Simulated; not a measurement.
The numbers below are computed, except where a source is named.
All-electron atom: the beryllium ion Be+ in [He] 2s1.

Level of theory: Dirac Kohn-Sham, PBE, spin-unpolarised, spherical densities, finite nucleus; Fermi nuclear charge, rms radius 2.519 fm (a radial shooting solver on a logarithmic mesh with Libxc functionals).

Energy parts (hartree):
total: -14.28190
kinetic: 14.23258
electron-nucleus: -31.83072
Hartree: 5.81221
exchange-correlation: -2.49596

Orbitals (lengths in bohr, moments of r in powers of bohr; r(90%) holds 90 % of the orbital's charge):
orbital  occ.  eigenvalue (hartree)   <r^2>   <r^4>  r(90%)
1s1/2       2              -4.32861  0.2403  0.1558   0.758
2s1/2       1              -0.50348   6.175   66.94    3.56

The highest occupied level is 2s1/2 at -13.700 eV. For comparison, the ionisation energy in NIST's Atomic Spectra Database is 18.211 eV (measured). In exact Kohn-Sham theory the highest level is minus the ionisation energy, but local and semilocal functionals leave it too shallow, through self-interaction and a potential that decays too fast; potentials with the right tail come closer. Summed over all electrons, <r^2> = 6.656 bohr^2, which gives a Langevin (diamagnetic) susceptibility term of -5.27 x 10^-6 cm^3/mol. The electron density at the nucleus is 35.66 e/bohr^3. The density falls to 0.001 e/bohr^3 at r = 3.46 bohr.

Beside tabulated values, note that spin-unpolarised runs miss the spin-polarisation part of the exchange energy of open shells.

Cost: the run behind this took 0.02 s on one thread (processor not recorded).
